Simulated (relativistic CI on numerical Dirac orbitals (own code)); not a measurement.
**Ds11+: computed level list**

Method of calculation: Dirac-Coulomb-Breit CI, orbitals from a KLI potential per configuration, model QED, unscaled Slater integrals (own radial code, finite nucleus).

Configuration list (outside the closed core [Xe] 4f14 5d10): 5f13 6s2 6p6, 5f14 6s2 6p5, 5f13 6s2 6p5 6d, 5f14 6s 6p6, 5f13 6s2 6p5 6f, 5f12 6s2 6p6 6d, 5f13 6s 6p6 6d, 5f13 6s2 6p5 7s, 5f12 6s2 6p6 5g, 5f12 6s2 6p6 7s. Double excitations out of closed p, d and f shells are left out; levels of such configurations are missing from the list, as are those of other unlisted configurations, and high levels can miss mixing partners.

The lowest level is 5f14 6s2 6p5 2P°_3/2, with 100 % of that term; Hund's rules for 5f14 6s2 6p5 give 2P° with J = 3/2, in agreement.

```
No.    Configuration  Term     J  E (cm⁻¹)    %  Landé g                jj configuration (%)
  1     5f14 6s2 6p5   2P°   3/2         0  100    1.333                       6p3/2^3 (100)
  2     5f13 6s2 6p6   2F°   7/2    155062  100    1.141                       5f7/2^7 (100)
  3     5f13 6s2 6p6   2F°   5/2    198049  100    0.855               5f5/2^5 5f7/2^8 (100)
  4     5f14 6s2 6p5   2P°   1/2    350871  100    0.664                 6p1/2 6p3/2^4 (100)
  5  5f13 6s2 6p5 6d    4D   7/2    522908   58    1.298          5f7/2^7 6p3/2^3 6d3/2 (97)
  6  5f13 6s2 6p5 6d    2G   7/2    533628   33    1.116          5f7/2^7 6p3/2^3 6d3/2 (91)
  7  5f13 6s2 6p5 6d    4P   5/2    533905   44    1.376          5f7/2^7 6p3/2^3 6d3/2 (93)
  8  5f13 6s2 6p5 6d    4G   9/2    535475   37    1.111          5f7/2^7 6p3/2^3 6d3/2 (92)
  9  5f13 6s2 6p5 6d    2P   3/2    538115   41    1.388          5f7/2^7 6p3/2^3 6d3/2 (97)
 10  5f13 6s2 6p5 6d    2F   5/2    541201   29    1.134          5f7/2^7 6p3/2^3 6d3/2 (92)
 11  5f13 6s2 6p5 6d    2H  11/2    542491   36    1.086          5f7/2^7 6p3/2^3 6d3/2 (97)
 12  5f13 6s2 6p5 6d    4D   7/2    543655   32    1.184          5f7/2^7 6p3/2^3 6d3/2 (94)
 13  5f13 6s2 6p5 6d    2I  13/2    544654   49    1.104          5f7/2^7 6p3/2^3 6d3/2 (98)
 14  5f13 6s2 6p5 6d    2H   9/2    547804   28    1.091          5f7/2^7 6p3/2^3 6d3/2 (95)
 15  5f13 6s2 6p5 6d    4F   9/2    550611   49    1.216          5f7/2^7 6p3/2^3 6d3/2 (95)
 16  5f13 6s2 6p5 6d    2S   1/2    551878   40    1.504          5f7/2^7 6p3/2^3 6d3/2 (94)
 17  5f13 6s2 6p5 6d    4G  11/2    555920   39    1.168          5f7/2^7 6p3/2^3 6d3/2 (96)
 18  5f13 6s2 6p5 6d    2G   7/2    561386   47    1.006          5f7/2^7 6p3/2^3 6d3/2 (92)
 19  5f13 6s2 6p5 6d    2D   3/2    566538   39    1.034          5f7/2^7 6p3/2^3 6d3/2 (89)
 20  5f13 6s2 6p5 6d    4G   5/2    568160   45    0.852  5f5/2^5 5f7/2^8 6p3/2^3 6d3/2 (47)
 21  5f13 6s2 6p5 6d    4I  15/2    569425  100    1.199         5f7/2^7 6p3/2^3 6d5/2 (100)
 22  5f13 6s2 6p5 6d    2F   5/2    570566   44    0.904  5f5/2^5 5f7/2^8 6p3/2^3 6d3/2 (54)
 23  5f13 6s2 6p5 6d    4D   3/2    574527   34    1.158  5f5/2^5 5f7/2^8 6p3/2^3 6d3/2 (47)
 24  5f13 6s2 6p5 6d    2H  11/2    574694   56    1.146          5f7/2^7 6p3/2^3 6d5/2 (95)
 25  5f13 6s2 6p5 6d    4H  13/2    574750   83    1.204          5f7/2^7 6p3/2^3 6d5/2 (97)
 26  5f13 6s2 6p5 6d    2D   5/2    575392   29    1.189          5f7/2^7 6p3/2^3 6d5/2 (79)
 27  5f13 6s2 6p5 6d    4F   9/2    575811   47    1.160          5f7/2^7 6p3/2^3 6d5/2 (85)
 28  5f13 6s2 6p5 6d    2D   3/2    576780   45    1.117          5f7/2^7 6p3/2^3 6d5/2 (76)
 29  5f13 6s2 6p5 6d    4G  11/2    576968   64    1.201          5f7/2^7 6p3/2^3 6d5/2 (97)
 30  5f13 6s2 6p5 6d    2F   7/2    577216   34    1.184          5f7/2^7 6p3/2^3 6d5/2 (93)
```

Energies count from the lowest computed level; ° marks odd parity. Filled j subshells are mostly left out of the jj labels.

The mean weight of the leading LS term, summed over parents, in these 30 levels is 53 %, and that of the leading jj configuration (from the same eigenvectors) 89 %, so jj coupling describes them better and the LS labels are nominal.

At this charge transitions that keep the count of f electrons are usually good to a few per cent. Levels and lines within the n = 5 or 6 shells can be off by up to 10 % or somewhat more, and those that change n by about 2 %, since core polarisation is missing. Levels that differ in their count of f electrons can be misplaced by several ten thousand cm⁻¹, since the correlation energy of f electrons is missing or only estimated; rates across such gaps can be off by orders of magnitude. The computed lowest level isn't the tabulated ground level, which NIST ASD gives as 5f13 2F°7/2; for such ions that label comes from theory and may be the wrong one.

LS names give the leading component of a level, which can be under half, so a name can repeat, a term be missing and a line seem to break the LS rules.

The calculation behind this needed 2.1 s (wall time) on one thread of Intel Xeon Platinum 8488C (Sapphire Rapids). The host was shared with other jobs, which can slow a run.
